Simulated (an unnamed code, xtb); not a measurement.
# A geometry optimisation of CH3Cl2Si+ with r2SCAN-D4/def2-SVP

The starting geometry of this gas-phase singlet has its atoms placed at random.

```xyz
7

C     0.7742   -0.3357   -0.6496
Cl   -1.2230   -1.1759   -1.3937
Cl    0.8912    1.1453    0.0139
Si    0.0678   -0.6385    1.6543
H     1.2438   -1.3310    0.9782
H    -0.1466   -0.1562   -1.5517
H     2.0297    0.4249    0.0431
```

Q: Guess where an optimisation with r2SCAN-D4/def2-SVP ends from this start.

A: It ends as a structure with Cl3 bridging Si4 and H7, given below by its coordinates. Distances that change by over a tenth: C1–H6 (1.30 → 1.10 Å). Contacts that open: C1–Cl3 (1.63 → 3.19 Å), Cl2–H6 (1.49 → 2.34 Å). Contacts that close: C1–Cl2 (2.29 → 1.68 Å), C1–Si4 (2.43 → 1.80 Å), Cl3–Si4 (2.56 → 2.36 Å).

The energy falls by 9.49 eV over 26 steps:

```json
{"step": "1", "E − E(last) (eV)": "9.487"}
{"step": "4", "E − E(last) (eV)": "4.755"}
{"step": "7", "E − E(last) (eV)": "1.832"}
{"step": "9", "E − E(last) (eV)": "1.231"}
{"step": "12", "E − E(last) (eV)": "0.686"}
{"step": "15", "E − E(last) (eV)": "0.284"}
{"step": "18", "E − E(last) (eV)": "0.025"}
{"step": "20", "E − E(last) (eV)": "0.010"}
{"step": "23", "E − E(last) (eV)": "0.000"}
{"step": "26", "E − E(last) (eV)": "0.000"}
```

Final geometry (Å):

| atom | x (Å) | y (Å) | z (Å) |
| --- | --- | --- | --- |
| C | -0.3517 | -0.6778 | -0.8195 |
| Cl | -1.2104 | -2.0600 | -1.2414 |
| Cl | 1.6243 | 1.4338 | 0.5151 |
| Si | 0.1924 | -0.4113 | 0.8717 |
| H | 1.1847 | -1.4052 | 1.3657 |
| H | -0.4776 | 0.1467 | -1.5403 |
| H | 2.6754 | 0.9067 | -0.0568 |

From the same start GFN2-xTB reaches the same bonding as this run.

From so rough a start the end depends on the optimiser's path, so another program may land elsewhere. No frequencies were run, so the end isn't proven a minimum. Run with the unnamed code, 39 s on 2 threads of Intel(R) Xeon(R) Platinum 8488C (Sapphire Rapids), with other jobs on the host.
